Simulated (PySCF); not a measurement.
Radial density of Po (polonium, neutral)

BHandHLYP, [Xe] 4f14 5d10 6s2 6p4, high-spin 3P determinant. Computed with PySCF 2.14 in aug-cc-pVTZ-PP with one added diffuse shell each of d, f type with ECP60MDF (6s5p5d3f, 67 functions), with scalar relativity through the core potential. This is the valence pseudo-density: the core potential removes the inner electrons and smooths the orbitals near the nucleus.

| r (bohr) | 4πr²ρ (e/bohr) | 4πr²(ρα − ρβ) |
| --- | --- | --- |
| 0.00563 | 2.559e-05 | 0.0000 |
| 0.00948 | 6.544e-05 | 0.0000 |
| 0.0159 | 0.0001437 | 0.0000 |
| 0.0268 | 0.0002430 | 0.0000 |
| 0.0451 | 0.0003374 | 0.0000 |
| 0.0758 | 0.0004377 | 0.0000 |
| 0.128 | 0.001813 | 0.0000 |
| 0.215 | 0.02321 | 0.0002 |
| 0.361 | 0.6745 | 0.0079 |
| 0.607 | 12.51 | 0.1394 |
| 1.02 | 20.35 | -0.0258 |
| 1.72 | 6.067 | 0.6409 |
| 2.89 | 2.029 | 0.7657 |
| 4.86 | 0.2357 | 0.0955 |
| 8.17 | 0.003787 | 0.0008 |

Energies and moments cover only the electrons outside the core potential. Spin-orbit coupling is strong in this species (close to jj coupling), so the high-spin LS determinant is a model state, not a physical level.

Q: Where is the radial spin density 4πr²(ρα − ρβ) most negative, and why is it negative at all?

A: Around r = 1.02 bohr, down to -0.0258 e/bohr: exchange with the open shell polarises the paired shells in an unrestricted calculation.
